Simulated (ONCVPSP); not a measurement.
## Plane-wave convergence, ONCV potential for Es

| Property | Result |
| --- | --- |
| Element | Es (Z = 99) |
| Generator | ONCVPSP 4.0.1 |
| Type | optimised norm-conserving Vanderbilt (ONCV) |
| Functional | LDA (Perdew-Wang 92) |
| Relativity | scalar-relativistic |
| Frozen core | [Xe] 4f14 5d10 5f10 |
| Valence charge | 11 |
| Reference configuration | 6s2 6p6 6d1 7s2 |
| Partial waves | 6s+7s: rc 2.35 bohr, ncon 3, nbas 7, qcut 5.6 1/bohr, 2 projectors; 6p: rc 1.70 bohr, ncon 4, nbas 8, qcut 5.3 1/bohr, 2 projectors, debl 2.3 Ha; 6d: rc 2.85 bohr, ncon 5, nbas 8, qcut 3.6 1/bohr, 1 projector |
| Local potential | polynomial inside 1.35 bohr (lpopt 3, dvloc0 0 Ha) |
| Core correction | polynomial model core, fcfact 0.55 |

Problem. For each optimised wave give the share of its norm inside rc, the residual kinetic energy above qcut (Ha) and the cutoffs (Ha) for errors of 10, 1, 0.1 and 0.01 mHa per electron.

Solution.

```json
{"wave": "6s", "norm inside rc": "0.987", "residual KE": "3.8e-07", "10 mHa": "3.8", "1 mHa": "9.0", "0.1 mHa": "11.4", "0.01 mHa": "13.2"}
{"wave": "7s", "norm inside rc": "0.130", "residual KE": "6.9e-07", "10 mHa": "3.0", "1 mHa": "8.9", "0.1 mHa": "11.7", "0.01 mHa": "13.6"}
{"wave": "6p", "norm inside rc": "0.622", "residual KE": "2.2e-03", "10 mHa": "10.8", "1 mHa": "22.9", "0.1 mHa": "66.5", "0.01 mHa": "77.4"}
{"wave": "p projector 2", "norm inside rc": "0.068", "residual KE": "1.6e-03", "10 mHa": "9.6", "1 mHa": "15.1", "0.1 mHa": "36.8", "0.01 mHa": "67.8"}
{"wave": "6d", "norm inside rc": "0.504", "residual KE": "5.2e-04", "10 mHa": "4.4", "1 mHa": "6.0", "0.1 mHa": "11.0", "0.01 mHa": "22.7"}
```

The occupied waves need 23 Ha and 67 Ha for 1 and 0.1 mHa. Note: no bound ghost flagged; GHOST(+) flagged for s at 45.1 eV, p at 186.0 eV. 1 of 4 tests not solved or not reliable.

Run time: the ONCVPSP run behind this took 6 s (wall time) on one thread (processor not recorded).
